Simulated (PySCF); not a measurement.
Method: B3LYP-D3(BJ)/def2-TZVP // PBE0-D4/def2-SVP (PySCF). Gas-phase values, no solvent. One relaxed conformer stands for a flexible species; it need not be the lowest. B3LYP has the VWN-RPA correlation part, as in Gaussian. Delta-SCF ions had no search for a lower state. 

Reference species (SMILES): `COC(OC)(OC)OC` (neutral, multiplicity 1).

The vertical ionisation energy (Delta-SCF) is 9.73 eV and the HOMO is -7.72 eV.

Changed species: `[SiH3]C([SiH3])([SiH3])[SiH3]` (4 of 4 OCH3 replaced by SiH3; the reference has 0 of 4 OCH3 replaced by SiH3).

Problem. Predict the effect on the vertical ionisation energy (Delta-SCF) and HOMO.

Solution. the vertical ionisation energy (Delta-SCF) rises by 0.64 eV, to 10.37 eV; the HOMO decreases by 0.90 eV, to -8.62 eV.
